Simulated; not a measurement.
All-electron atom: Te II in [Kr] 4d9 5s1 5p5 (not the ground configuration). Calculated with a radial shooting solver on a logarithmic mesh with Libxc functionals: scalar-relativistic Kohn-Sham, SCAN, spin-polarised, spherical densities, finite nucleus; open shells are filled with parallel spins first (spin-orbit coupling, left out, can overturn this in heavy ions); meta-GGA in the generalised Kohn-Sham scheme; Fermi nuclear charge, rms radius 4.7423 fm.

Unscreened Slater integrals over Kohn-Sham orbitals (eV). They are taken over the spin-up orbitals.

| integral | value |
|---|---|
| F0(5p,5p) | 10.682 |
| F2(5p,5p) | 5.7633 |
| F0(5p,5s) | 11.488 |
| G1(5p,5s) | 7.6374 |
| F0(5p,4d) | 13.366 |
| F2(5p,4d) | 3.7308 |
| G1(5p,4d) | 1.1772 |
| G3(5p,4d) | 1.0900 |
| F0(5p,4p) | 13.582 |
| F2(5p,4p) | 3.1913 |
| G0(5p,4p) | 0.61520 |
| G2(5p,4p) | 0.79255 |
| F0(5s,5s) | 12.570 |
| F0(5s,4d) | 15.364 |
| G2(5s,4d) | 1.9097 |
| F0(5s,4p) | 15.678 |
| G1(5s,4p) | 1.0901 |
| F0(4d,4d) | 25.869 |
| F2(4d,4d) | 13.108 |
| F4(4d,4d) | 8.6993 |
| F0(4d,4p) | 27.714 |
| F2(4d,4p) | 14.103 |
| G1(4d,4p) | 17.935 |
| G3(4d,4p) | 11.119 |
| F0(4p,4p) | 30.016 |
| F2(4p,4p) | 15.802 |

Derived for the open shells (J is the average intra-shell exchange parameter used in DFT+U). 4d: Racah B = F2/49 - 5 F4/441 = 0.1689 eV, C = 35 F4/441 = 0.6904 eV, C/B = 4.09, F4/F2 = 0.664, J = (F2 + F4)/14 = 1.558 eV. 5p: J = F2/5 = 1.153 eV.

The run behind this took 0.41 s (wall time) on one thread of Intel Xeon Platinum 8259CL. The host was shared with other jobs.
